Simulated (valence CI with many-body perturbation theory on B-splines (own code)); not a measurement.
**Db⁶³⁺: one-electron terms**

Level of theory: configuration interaction combined with many-body perturbation theory (CI+MBPT): six valence electrons over a frozen Dirac-Fock core [Kr], a basis of 7 s, 7 p, 8 d, 6 f, 4 g, 1 h functions for each j, with the one-electron correlation potential Σ1, the two-electron term Σ2, the three-electron term Σ3, Breit, model QED; selected CI, second order for the rest, scaled by the run's own slope (own B-spline code, finite nucleus).

No measured spectrum was set against this ion. As an estimate, large intervals hold to a few tenths of a per cent, small ones and those within an open d or f shell to about a per cent. Among the levels kept, up to 610 cm⁻¹ of a level comes from second order outside the variational space, and about a tenth of that is noise between levels of different J, which matters for small intervals. The list stops below the first excitations out of the core. Only levels of the ground parity were solved; by the run's estimate the other parity begins above the list, which can be wrong where configurations are misplaced.

These are the spectroscopic orbitals of the CI (the correlating ones are not listed), shaped by the core and the other valence electrons. h is the expectation value of the core's Dirac-Fock operator, without the valence repulsion; Σ1 is computed up to l = 3 at one energy for each symmetry, that of its lowest orbital but kept below the first core excitation, so for empty shells it is not the orbital's own correlation shift; Breit and QED include the response of the core, and the two lowest orbitals of each symmetry also the frequency dependence of Breit exchange, which makes a step in that column.

```
Orbital  h (hartree)  Σ1 (cm⁻¹)  Breit (cm⁻¹)  QED (cm⁻¹)  ⟨r⟩ (bohr)
  5s1/2      -128.78     -13462         25310       18273      0.4181
  6s1/2      -84.563      -5432         13398        9920      0.6370
  7s1/2      -59.806      -2856          7776        5910      0.9042
  5p1/2      -125.17     -14194         38347        3342      0.4172
  6p1/2      -82.584      -5905         20802        1849      0.6393
  7p1/2      -58.608      -3148         12035        1113      0.9099
  5p3/2      -114.61     -10427         17401        3721      0.4589
  6p3/2       -76.88      -4661          9816        2122      0.6888
  7p3/2      -55.173      -2568          6948        1300      0.9683
  4d3/2      -179.99     -26282         38158       -2257      0.2543
  5d3/2      -109.37     -12879         17132        -771      0.4486
  6d3/2      -73.977      -6014          9360        -393      0.6883
  4d5/2      -175.56     -24125         24182        -289      0.2624
  5d5/2      -107.31     -12464         11122        82.7      0.4583
  6d5/2      -72.836      -5762          6171        69.5      0.6999
  4f5/2      -163.42     -50734         15337       -2709      0.2345
  5f5/2      -101.93     -12613          6775       -1041      0.4392
  4f7/2      -162.02     -40809          6445       -1743      0.2381
  5f7/2      -101.26     -11699          2960        -609      0.4430
  5g7/2      -97.169                      427        -522      0.4046
  5g9/2      -96.892                     -658        -327      0.4066
```

Among the shells of the start configuration 4d6, Σ1 is largest in size for 4d3/2, where it is 0.067 % of h.

Lowest root of each symmetry, sizes in configuration state functions:

```csv
J,Parity,Roots,Reference,Variational,Second order,Change by selected CI (cm⁻¹),Change by second order (cm⁻¹)
0,even,4,76,23836,360998,-18470,-31
1,even,4,168,33088,762111,-15516,-97
2,even,7,273,32384,1346174,-16211,-376
3,even,5,300,30310,1863196,-14713,-381
4,even,6,321,31461,2203685,-15244,-453
5,even,2,272,29565,1872764,-15635,-387
6,even,2,232,30336,1655596,-15590,-221
```

Timing: the run behind this needed 16 min of wall time on one thread of Intel Xeon at 2.3 GHz. The host was shared with other jobs.
